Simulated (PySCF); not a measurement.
# Unknowns

All values are calculated (PySCF 2.14): shielding tensors at PBE0/pcSseg-1 (GIAO), structure optimised with GFN2-xTB. A single conformation, isolated molecule, non-relativistic Hamiltonian, fast rotation and ring inversion assumed for equivalent nuclei.

Scale: $^{1}$H (σ = 31.72 ppm) and $^{13}$C (σ = 186.93 ppm) vs TMS (reference shieldings calculated alike). Splittings of carbon signals by F and P are missing where no couplings were computed. Where no couplings were computed, multiplicities follow the n + 1 count of equivalent neighbours, and m marks all less simple cases (inequivalent or close neighbours, rings, F or P nearby). Shifts are as computed. Against solution values, carbons near 30 ppm lie about +3 ppm off and those near 130 ppm about +5 ppm (rms about the fit 2.1 ppm; single classes can miss by 10 ppm). Of 1328 compounds with measured shifts, 309 miss one by over three times the rms of a fit or turn the order of signals round; such compounds aren't used in these exercises. Signals without a measured value on file couldn't be tested in this way; 1H shifts scatter by 0.2 ppm about their fit, and single ones miss by 0.5 ppm.

Task: C6H7FO. $^{1}$H NMR (500 MHz, computed): δ 6.55 (m, 1H), 6.36 (m, 1H), 6.25 (m, 1H), 6.02 (m, 1H), 5.61 (m, 1H), 4.53 (m, 1H), 4.48 (m, 1H). $^{13}$C{$^{1}$H} NMR (computed): δ 165.8 (C), 145.8 (CH), 139.5 (CH), 132.4 (CH), 124.7 (CH2), 94.9 (CH2). Identify the compound.

Result: SMILES O(C(C=C)=C)/C=C\F. The formula gives 3 degrees of unsaturation (no ring in the answer). 6 carbon signals for 6 carbons: no two carbons are equivalent. Carbon types of the structure: 1 × C, 3 × CH, 2 × CH2, which accounts for all hydrogens. δC 165.8, 132.4: alkene carbon bearing oxygen. δC 145.8, 94.9: β carbon of an enol-ether or enamine type C=C. δC 139.5: alkene CH; an sp2 carbon of a C=C bond. δC 124.7: terminal =CH2 carbon; the olefinic region.

The data come from this structure; uniqueness wasn't tested.

Task: C6H7FO. $^{1}$H NMR (400 MHz, computed): δ 6.23 (m, 1H), 5.59 (m, 1H), 2.61 (q, 2H), 1.21 (t, 3H). $^{13}$C{$^{1}$H} NMR (computed): δ 167.0 (C), 152.9 (C), 112.8 (CH), 89.7 (CH), 26.8 (CH2), 19.4 (CH3). What is it?

Result: `O1C(CC)=CC=C1F`. The formula gives 3 degrees of unsaturation (1 ring in the answer). 6 carbon signals for 6 carbons: no two carbons are equivalent. Carbon types of the structure: 2 × C, 2 × CH, 1 × CH2, 1 × CH3, which accounts for all hydrogens. δC 167.0: aromatic carbon bearing fluorine; σ withdrawal by the attached heteroatom moves it downfield of the ring CH carbons. δC 152.9: substituted aromatic carbon next to the ring oxygen. δC 112.8, 89.7: aromatic CH. δH 6.23, 5.59: hydrogen on an aromatic CH.

The shifts were computed for this structure.

Of two timed runs behind this (PBE0/pcSseg-1 NMR shielding; inputs of 15 atoms), the shorter took 24 s of wall time and the longer 29 s, on one thread of Intel Xeon Platinum 8488C. The hosts were shared with other jobs.
